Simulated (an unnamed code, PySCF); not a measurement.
Energy difference 2 R1 → P1, each structure at its B3LYP-D3(BJ)/def2-TZVP stationary point, reached from a drawn start (curvature not checked).
P1, F2H2 (SMILES F.F) (charge 0, multiplicity 1, Z-matrix in Å and degrees):
```
F
H 1 0.9279
H 1 1.8047 2 113.35
F 3 0.9318 1 165.27 2 0.00
```
R1, HF (SMILES F) (charge 0, multiplicity 1, Z-matrix in Å and degrees):
```
F
H 1 0.9245
```

P less R. No zero-point or thermal terms. One arrangement of each flexible species, with no search for the lowest. No counterpoise correction.

Frozen-core correlation throughout.

Programs: unnamed code; PySCF for the D3/D4 terms. Each number belongs to the level named beside it.

### Question
What reaction energy does PBE0-D4/def2-TZVPPD give?

### Answer
-208 meV

### Question
Give the reaction energy at the level CCSD(T)/aug-cc-pVQZ.

### Answer
-203 meV

### Question
What is the computed reaction energy (revPBE/def2-TZVPPD)?

### Answer
-138 meV
